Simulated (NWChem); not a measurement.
```csv
,SMILES,formula,geometry optimised at
A,CO[Si][SiH3],"CH6OSi2, singlet",PBE0/def2-SVP
B,C[Si@@H](F)N=C=O,C2H4FNOSi,B3LYP/6-31G* (spherical d)
C,C=C(F)C(=C)F,C4H4F2,B3LYP/6-31G* (spherical d)
D,C=C([SiH3])[SiH3],C2H8Si2,PBE0/def2-SVP
```

Q: Rank by solvation free energy in water, lowest first, as NWChem gives it at PBE/def2-SVP with SMD on gas-phase geometries. Flexible species stand in one conformer each, which need not be the lowest.

A: A (0.3 kcal/mol), C (2.6 kcal/mol), B (3.3 kcal/mol), D (4.0 kcal/mol)
